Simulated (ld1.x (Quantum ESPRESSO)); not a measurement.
## Scattering properties, ultrasoft potential for Np

neptunium, ultrasoft, made with ld1.x (Quantum ESPRESSO) 7.5 (LDA (PZ), scalar-relativistic). Core [Rn], reference 5f4 6d0 7s0 7p0 (charge +3). Waves: 7s (bound, empty): rcut 2.50, rcutus 3.25 bohr; 7s channel at 0.05 Ry: rcut 2.50, rcutus 3.25 bohr; 7p (bound, empty): rcut 2.95, rcutus 3.55 bohr; 7p channel at -0.75 Ry: rcut 2.95, rcutus 3.55 bohr; 6d (bound, empty): rcut 3.55, rcutus 3.75 bohr; 6d channel at -0.75 Ry: rcut 3.55, rcutus 3.75 bohr; 5f (bound): rcut 1.15, rcutus 1.35 bohr; 5f channel at 1.55 Ry: rcut 1.15, rcutus 1.35 bohr. Local part: all-electron potential smoothed inside 1.45 bohr (lloc = -2). Core correction: none. Augmentation charge: built from norm-conserving waves at rcut, not smoothed further.

The phase is arctan(r·u′/u) with u = r·R(r), unwrapped; energies in Ry, scanned from -4 to 5 Ry. A pole is an energy at which the radial function vanishes at the test radius. The pseudo phase is shifted by a multiple of π to meet the all-electron one at the reference energy, and phase errors are pseudo minus all-electron; the curves can meet again beyond the range given. Levels narrower than the energy grid can be missing from the lists of poles.

Task: For each channel, where are the poles, and over which energies does the pseudopotential scatter like the atom?

Result:

| channel | radius (bohr) | reference energy (Ry) | poles, all-electron | poles, pseudo | unbroken range about the reference energy with phases within 0.05 rad | phase error 1 Ry above the reference energy (rad) |
| --- | --- | --- | --- | --- | --- | --- |
| s | 4.05 | -1.64 | -1.13, 2.77 | -1.13, 1.48, 2.98 | below 0.6 | -0.000 |
| p | 4.05 | -1.18 | -3.43, -0.15, 4.10 | -0.18, 0.62 | -3.4 to 0.2 | -0.006 |
| d | 4.05 | -1.67 | -1.51, 1.44 | -1.54 | -1.7 to -1.0 | +0.196 |
| f | 4.05 | -2.01 | -2.00, 0.42, 3.84 | -2.00, 0.42, 3.84 | the whole range | +0.000 |

Note: ghost states, extra bound levels that the all-electron valence spectrum of the same l lacks: s at -130.7 eV, p at -54.0 eV (d not tested). A true bound ghost makes a file unfit for plane-wave use. Its overlap operator is not positive definite in a basis up to 400 Ry (lowest eigenvalue d -1.52), so the file is unfit for use: the generalised eigenproblem breaks down once the basis is large enough, and its test numbers describe a broken file.

Phases in the p channel:

| E (Ry) | all-electron | pseudo |
| --- | --- | --- |
| -4.00 | 1.405 | -1.637 |
| -3.76 | 1.389 | -1.721 |
| -3.52 | 1.315 | -1.738 |
| -3.28 | -1.731 | -1.752 |
| -3.04 | -1.761 | -1.768 |
| -2.80 | -1.784 | -1.788 |
| -2.56 | -1.811 | -1.813 |
| -2.32 | -1.847 | -1.848 |
| -2.08 | -1.901 | -1.901 |
| -1.84 | -1.993 | -1.993 |
| -1.60 | -2.191 | -2.191 |
| -1.36 | -2.790 | -2.789 |
| -1.12 | -3.937 | -3.937 |
| -0.88 | -4.400 | -4.400 |
| -0.64 | -4.568 | -4.568 |
| -0.40 | -4.654 | -4.656 |
| -0.16 | -4.711 | -4.717 |
| 0.08 | -4.754 | -4.778 |
| 0.32 | -4.793 | -4.969 |
| 0.56 | -4.834 | -7.816 |
| 0.80 | -4.883 | -7.907 |
| 1.04 | -4.952 | -7.953 |
| 1.28 | -5.071 | -7.995 |
| 1.52 | -5.343 | -8.044 |
| 1.76 | -6.204 | -8.112 |
| 2.00 | -7.189 | -8.225 |
| 2.24 | -7.509 | -8.463 |
| 2.48 | -7.637 | -9.121 |
| 2.72 | -7.706 | -10.124 |
| 2.96 | -7.750 | -10.547 |
| 3.20 | -7.781 | -10.713 |
| 3.44 | -7.805 | -10.799 |
| 3.68 | -7.825 | -10.852 |
| 3.92 | -7.842 | -10.888 |
| 4.16 | -7.858 | -10.915 |
| 4.40 | -7.873 | -10.936 |
| 4.64 | -7.888 | -10.954 |
| 4.88 | -7.903 | -10.970 |

The phases are scanned on a grid, which can step over a narrow ghost, so a range of agreement may be shorter than given.

Timing: the calculation behind this took 1.4 s of wall time on one thread (processor not recorded).
